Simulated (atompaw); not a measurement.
**Plane-wave convergence, PAW (atompaw) potential for americium**

atompaw 4.2.0.5 input, output lines left out:

```
Am 95
GGA-PBE scalarrelativistic loggrid 2001 logderivrange -4 5 226
7 7 6 5 0 0
7 0 1.75
7 1 0.25
6 2 0
5 3 7
0 0 0
c
c
c
c
c
c
v
c
c
c
c
v
v
c
c
c
v
c
v
3
3.00 2.55 2.00 2.90
y
0.75
n
n
y
1.4
n
y
3.95
n
custom polynom2 7 10 vanderbiltortho sinc
bessel
2.60
2.60
2.10
3.00
3.00
2.40
3.00
1.45
```

The pseudo-atom Hamiltonian at the reference potential is diagonalised in spherical Bessel functions j_l(qr) that vanish at 20 bohr, with q² up to the cutoff. All-electron valence levels (Ry): 7s -0.3048, 6p -1.7118, 7p -0.0842, 6d -0.1093, 5f -0.2167.

Task: How do the lowest levels (Ry) of each channel move with the cutoff, and are there ghosts?

Result:

```csv
cutoff (Ry),s #1,s #2,s #3,p #1,p #2,p #3,d #1,d #2,d #3,f #1,Σ f·Δε (mRy)
8,-3.2621,-0.3027,-0.0143,-1.5862,-0.0832,0.0380,-0.1498,-0.0863,0.0415,-0.1942,915.2
10,-3.2921,-0.3039,-0.0145,-1.6793,-0.0838,0.0378,-0.1605,-0.1054,0.0392,-0.1998,315.5
12,-3.3002,-0.3040,-0.0145,-1.7040,-0.0839,0.0377,-0.2102,-0.1069,0.0387,-0.2079,110.1
18,-3.3019,-0.3045,-0.0146,-1.7117,-0.0840,0.0376,-0.3593,-0.1084,0.0386,-0.2152,12.2
21,-3.3019,-0.3046,-0.0146,-1.7118,-0.0840,0.0376,-0.3865,-0.1090,0.0386,-0.2152,10.9
25,-3.3019,-0.3046,-0.0146,-1.7118,-0.0840,0.0376,-0.3931,-0.1091,0.0386,-0.2160,5.3
30,-3.3019,-0.3047,-0.0146,-1.7118,-0.0840,0.0376,-0.3946,-0.1091,0.0386,-0.2164,2.8
35,-3.3019,-0.3047,-0.0146,-1.7118,-0.0841,0.0376,-0.4004,-0.1092,0.0386,-0.2165,2.2
45,-3.3019,-0.3047,-0.0146,-1.7118,-0.0841,0.0376,-0.4022,-0.1093,0.0386,-0.2166,1.0
50,-3.3019,-0.3047,-0.0146,-1.7118,-0.0841,0.0376,-0.4029,-0.1093,0.0386,-0.2166,0.8
55,-3.3019,-0.3047,-0.0146,-1.7118,-0.0841,0.0376,-0.4031,-0.1093,0.0386,-0.2167,0.5
400,-3.3019,-0.3048,-0.0146,-1.7118,-0.0841,0.0376,-0.4032,-0.1093,0.0386,-0.2167,0.0
```

Result: ghost states, extra bound levels that the all-electron valence spectrum of the same l lacks: s at -44.9 eV, d at -5.5 eV (a true bound ghost makes a file unfit for plane-wave use); 10 mRy is reached at 25 Ry and 1 mRy at 45 Ry.

Timing: the atompaw run behind this took 14 s of wall time on one thread (processor not recorded).
